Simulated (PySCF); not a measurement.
Compound: N-methylvaleramide, C6H13NO.
SMILES with atom numbers: `[CH3:1][CH2:2][CH2:3][CH2:4][C:5](=[O:6])[NH:7][CH3:8]` (hydrogens: H9, H10, H11 on C1; H12, H13 on C2; H14, H15 on C3; H16, H17 on C4; H18 on N7; H19, H20, H21 on C8)

Computed with PBE0-D3(BJ)/def2-SVP geometry optimisation, gas phase (PySCF).

(1) Give the optimised bond lengths and angles.

Answers

(1) 
```json
{"bond": "C1–C2", "length (pm)": "152.0"}
{"bond": "C2–C3", "length (pm)": "152.1"}
{"bond": "C3–C4", "length (pm)": "151.7"}
{"bond": "C4–C5", "length (pm)": "151.9"}
{"bond": "C5=O6", "length (pm)": "121.6"}
{"bond": "C5–N7", "length (pm)": "136.2"}
{"bond": "N7–C8", "length (pm)": "143.7"}
{"bond": "C1–H9, C1–H10, C1–H11", "length (pm)": "110.1"}
{"bond": "C2–H12, C2–H13", "length (pm)": "110.5"}
{"bond": "C3–H14, C3–H15", "length (pm)": "110.3"}
{"bond": "C4–H16, C4–H17", "length (pm)": "110.5"}
{"bond": "N7–H18", "length (pm)": "101.1"}
{"bond": "C8–H19, C8–H20, C8–H21", "length (pm)": "110.1"}
```

Bonds in one row agree within 1 pm and their mean is given. A selection of angles:
```json
{"angle": "C1–C2–C3", "degrees": "113.1"}
{"angle": "C2–C3–C4", "degrees": "113.4"}
{"angle": "C3–C4–C5", "degrees": "112.9"}
{"angle": "C4–C5–O6", "degrees": "122.7"}
{"angle": "C4–C5–N7", "degrees": "114.5"}
{"angle": "O6–C5–N7", "degrees": "122.8"}
{"angle": "C5–N7–C8", "degrees": "122.6"}
{"angle": "H18–N7–C5", "degrees": "118.3"}
{"angle": "H18–N7–C8", "degrees": "119.1"}
```

Torsions: C1–C2–C3–C4 180° (antiperiplanar); C2–C3–C4–C5 -174° (antiperiplanar); C3–C4–C5–O6 14° (synperiplanar); C4–C5–N7–C8 -178° (antiperiplanar). The mirror-image conformer, all signs reversed, is as good.

The C–N distances run from 1.362 Å (C5–N7, drawn single) to 1.437 Å (N7–C8, drawn single), a spread of 0.075 Å. N7 (amide nitrogen) is planar (angles 122.6°, 119.1° and 118.3°, sum 360.0°, 0.01 Å off the plane of its three neighbours). Of the pairs four or more bonds apart, O6···H20 is among the closest relative to their van der Waals radii: 2.33 Å, 85 % of the sum of Bondi's values.

Point group: C1 (no symmetry element, even within 0.4 Å). No frequency check. One conformer, not necessarily the lowest.

Cost: the PBE0-D3(BJ)/def2-SVP geometry optimisation behind this (21 atoms in its input) needed 1.9 min of wall time on one thread (processor not recorded).
